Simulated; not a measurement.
Correlation energies from several functionals, in hartree. Species: Kr3+ [Ar] 3d10 4s2 4p3; Ag+ [Kr] 4d10; Ba+ [Xe] 6s1; Be [He] 2s2. Method: non-relativistic Kohn-Sham, exchange-only PBE, spin-polarised, spherical densities, point nucleus; computed with a radial shooting solver on a logarithmic mesh with Libxc functionals. Every spin shell is full or empty, so the densities are truly spherical. Functionals are evaluated on that one density, not self-consistently.

functional     Kr3+      Ag+      Ba+         Be
PW92        -3.0846  -4.4087  -5.3185   -0.22366
PZ          -3.0787  -4.4064  -5.3191   -0.22338
Wigner      -1.6967  -2.4680  -2.9135   -0.18317
Chachiyo    -3.0391  -4.3495  -5.2511   -0.21849
PBE         -1.6276  -2.4536  -2.9845  -0.084388
PBEsol      -1.8643  -2.7764  -3.3737   -0.10348
LYP         -1.6220  -2.3435  -2.8068  -0.094955
P86         -1.8540  -2.7755  -3.3899  -0.092487
PW91        -1.7734  -2.6506  -3.2241  -0.093164
AM05        -2.8531  -4.1037  -4.9625   -0.19573
OP (B88)    -1.5611  -2.2797  -2.7258  -0.099192
TPSS        -1.6310  -2.4554  -2.9846  -0.086032
r2SCAN      -1.6463  -2.4614  -3.0053  -0.083241
B95         -1.9786  -2.9783  -3.6640  -0.092008
Tao-Mo      -1.5567  -2.3685  -2.8868  -0.063615

Timing: 4 timed runs behind this took 0.07 to 0.24 s of wall time each, on one thread (processor not recorded).
